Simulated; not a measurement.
Species: Hs+. Configuration: [Rn] 5f14 6d5 7s2.

Method: scalar-relativistic Kohn-Sham, r2SCAN, spin-polarised, spherical densities, finite nucleus; open shells are filled with parallel spins first (spin-orbit coupling, left out, can overturn this in heavy ions); meta-GGA in the generalised Kohn-Sham scheme; Fermi nuclear charge, rms radius 5.97 fm (estimated from 0.836 A^(1/3) + 0.57 fm); hard spherical wall at 3.5 bohr; computed with a radial shooting solver on a logarithmic mesh with Libxc functionals.

Energy parts (eV):
total: -1157286.19
kinetic: 1486652.42
electron-nucleus: -3043853.74
Hartree: 417234.83
exchange-correlation: -17319.70

Orbitals (lengths in bohr, moments of r in powers of bohr; r(max) is where P^2 peaks; r(90%) holds 90 % of the orbital's charge):
orbital,occ.,eigenvalue (eV),<r^2>,<r>,r(max),r(90%)
1s up,1,-174301.8,0.0001598,0.01051,0.005801,0.0199
1s down,1,-174301.8,0.0001598,0.01051,0.005801,0.0199
2s up,1,-34896.64,0.002333,0.04407,0.03681,0.0696
2s down,1,-34896.40,0.002333,0.04407,0.03681,0.0696
2p up,3,-26884.07,0.002341,0.04358,0.03346,0.0717
2p down,3,-26883.86,0.002341,0.04358,0.03346,0.0717
3s up,1,-9270.716,0.01509,0.1146,0.1059,0.169
3s down,1,-9270.691,0.01509,0.1146,0.1059,0.169
3p up,3,-7115.480,0.01763,0.1231,0.1132,0.185
3p down,3,-7115.448,0.01763,0.1231,0.1132,0.185
3d up,5,-5698.941,0.01499,0.1133,0.09364,0.175
3d down,5,-5698.811,0.01499,0.1133,0.09364,0.175
4s up,1,-2597.467,0.06765,0.2448,0.2348,0.350
4s down,1,-2597.323,0.06765,0.2448,0.2348,0.350
4p up,3,-1897.489,0.08377,0.2716,0.2595,0.391
4p down,3,-1897.394,0.08377,0.2716,0.2595,0.391
4d up,5,-1355.428,0.09045,0.2806,0.2621,0.413
4d down,5,-1355.288,0.09045,0.2806,0.2621,0.413
4f up,7,-837.4827,0.08292,0.2680,0.2223,0.408
4f down,7,-837.3334,0.08291,0.2680,0.2223,0.408
5s up,1,-645.7956,0.2674,0.4891,0.4718,0.688
5s down,1,-645.3168,0.2675,0.4892,0.4718,0.688
5p up,3,-417.4145,0.3529,0.5609,0.5351,0.794
5p down,3,-417.0369,0.3531,0.5611,0.5353,0.794
5d up,5,-223.5962,0.4605,0.6374,0.5902,0.920
5d down,5,-223.2962,0.4601,0.6373,0.5905,0.920
5f up,7,-45.4538,0.7690,0.8073,0.6691,1.24
5f down,7,-44.7430,0.7505,0.7992,0.6687,1.22
6s up,1,-108.6959,1.201,1.037,0.9583,1.47
6s down,1,-107.1344,1.173,1.025,0.9540,1.45
6p up,3,-52.0065,1.923,1.310,1.171,1.89
6p down,3,-48.5904,1.868,1.291,1.157,1.86
6d up,5,-8.1697,3.337,1.740,1.574,2.48
6d down,0,-3.7972,3.357,1.743,1.563,2.49
6f up,0,25.9717,4.971,2.149,2.248,2.84
6f down,0,29.6732,5.018,2.163,2.253,2.84
7s up,1,-6.4569,4.623,2.066,2.116,2.76
7s down,1,-2.9214,4.726,2.093,2.138,2.78
7p up,0,13.3410,5.193,2.175,2.408,2.90
7p down,0,15.6857,5.252,2.192,2.405,2.90
7d up,0,42.3722,5.092,2.110,2.650,2.98
7d down,0,44.8412,4.997,2.086,2.639,2.97

The highest occupied level is 7s down at -2.921 eV. The configuration is held as typed, so some empty levels lie below it. The pressure on the wall is 296 GPa. Spin moment in Bohr magnetons: 5. Summed over all electrons, <r^2> = 60.68 bohr^2, which gives a Langevin (diamagnetic) susceptibility term of -48.1 x 10^-6 cm^3/mol. The spin density at the nucleus is -65.0 e/bohr^3 (1s 0.3, 2s -18.5, 3s 10.0, 4s 20.5, 5s 0.1, 6s -277.3, 7s 199.8). The electron density at the nucleus is 2.82e+07 e/bohr^3 (large components only). The density falls to 0.001 e/bohr^3 at r = 3.29 bohr.

Time and hardware: the calculation behind this took 0.29 s on one thread (processor not recorded).
